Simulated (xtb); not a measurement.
xtb input:

```bash
xtb mol.xyz --gfn 1 --sp --chrg 0 --uhf 1
```
mol.xyz:
```
4

C      0.00000000     0.00000000     0.00000000
H      0.53559480     0.93585773     0.03753667
H     -1.07886998    -0.00405594    -0.01111717
H      0.54327518    -0.93180178    -0.02641950
```

### Question
Predict the final energy.

### Answer
-3.63150 Eh (GFN1-xTB).
